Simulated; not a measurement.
The inner images of a band of CH₅BN₂ (9 atoms, charge 0, multiplicity 1) are given out of order.

Computed with RKS B3LYP/def2-SVP.

First end point:

```xyz
9
Properties=species:S:1:pos:R:3
B -0.912 0.934 -0.251
C 0.280 0.236 -0.177
N 1.555 -0.277 -0.195
N -0.967 -0.502 0.444
H -1.733 1.772 -0.467
H 2.240 0.250 0.343
H 1.925 -0.486 -1.121
H -1.353 -1.320 -0.034
H -1.034 -0.608 1.459
```

Last end point:

```xyz
9
Properties=species:S:1:pos:R:3
B -0.730 1.242 -0.469
C -0.045 0.082 -0.032
N 1.272 -0.271 -0.423
N -0.593 -0.880 0.855
H -1.307 2.209 -0.836
H 1.921 -0.288 0.366
H 1.647 0.289 -1.185
H -0.712 -1.795 0.414
H -1.453 -0.587 1.310
```

Problem. Put them in order from the first end to the last, with their energies above the first end.
A.
```xyz
9
Properties=species:S:1:pos:R:3
B -0.839 1.096 -0.473
C 0.133 0.161 -0.134
N 1.426 -0.299 -0.404
N -0.790 -0.661 0.599
H -1.690 1.851 -0.806
H 1.977 -0.470 0.438
H 1.922 0.350 -1.012
H -1.080 -1.572 0.243
H -1.059 -0.457 1.551
```
B.
```xyz
9
Properties=species:S:1:pos:R:3
B -0.915 0.982 -0.408
C 0.194 0.200 -0.152
N 1.461 -0.329 -0.380
N -0.890 -0.520 0.527
H -1.733 1.759 -0.786
H 2.015 -0.441 0.471
H 1.965 0.289 -1.014
H -1.134 -1.466 0.196
H -0.963 -0.475 1.547
```
C.
```xyz
9
Properties=species:S:1:pos:R:3
B -0.936 0.941 -0.338
C 0.243 0.240 -0.157
N 1.494 -0.339 -0.335
N -0.911 -0.468 0.491
H -1.792 1.682 -0.703
H 2.076 -0.333 0.506
H 2.005 0.140 -1.075
H -1.234 -1.362 0.097
H -0.945 -0.502 1.514
```
D.
```xyz
9
Properties=species:S:1:pos:R:3
B -0.766 1.204 -0.478
C 0.027 0.109 -0.069
N 1.333 -0.274 -0.430
N -0.584 -0.848 0.805
H -1.505 2.066 -0.815
H 1.930 -0.422 0.385
H 1.781 0.346 -1.099
H -0.875 -1.705 0.329
H -1.340 -0.476 1.372
```
E.
```xyz
9
Properties=species:S:1:pos:R:3
B -0.796 1.151 -0.490
C 0.091 0.130 -0.114
N 1.397 -0.272 -0.426
N -0.615 -0.807 0.727
H -1.660 1.901 -0.799
H 1.945 -0.489 0.407
H 1.896 0.383 -1.023
H -1.072 -1.584 0.251
H -1.186 -0.413 1.466
```
F.
```xyz
9
Properties=species:S:1:pos:R:3
B -0.914 0.937 -0.267
C 0.279 0.244 -0.146
N 1.538 -0.309 -0.240
N -0.955 -0.487 0.466
H -1.750 1.736 -0.554
H 2.219 0.053 0.428
H 1.932 -0.278 -1.178
H -1.331 -1.323 0.007
H -1.019 -0.573 1.483
```
G.
```xyz
9
Properties=species:S:1:pos:R:3
B -0.920 0.943 -0.293
C 0.265 0.245 -0.138
N 1.516 -0.332 -0.284
N -0.935 -0.475 0.476
H -1.772 1.706 -0.628
H 2.160 -0.150 0.488
H 1.966 -0.058 -1.155
H -1.291 -1.334 0.038
H -0.989 -0.546 1.495
```

Solution. F (0.00 eV), G (+0.01 eV), C (+0.04 eV), B (+0.16 eV), A (+0.44 eV), E (+0.53 eV), D (+0.52 eV).

Run time: 4.1 min on 1 thread of Arm Neoverse V2, on a shared host, peak memory 0.15 GiB.
